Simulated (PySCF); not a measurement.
Cu(Cp)(CO) (C₆H₅CuO), SMILES [O+]#[C-]->[Cu+].c1cc[cH-]c1 (of its parts, which are bonded in the computed structure), neutral, multiplicity 1.

Geometry: ωB97X-D3(BJ)/def2-SVP. The multiplicity is an assumed one; other spin states were not compared. The isomer is the one that the SMILES or the coordinates give; other isomers of the formula were not compared.

Computed with B3LYP/def2-TZVP (PySCF).

Computed frontier levels, gap, dipole moment:
| Item | Result |
|---|---|
| highest occupied level | -6.08 eV |
| lowest empty level | -1.53 eV |
| orbital gap | 4.55 eV |
| dipole moment | 0.63 D |
| quadrupole, principal values (traceless, Buckingham form, about the centre of nuclear charge) | -8.78, 4.39, 4.39 D·Å |
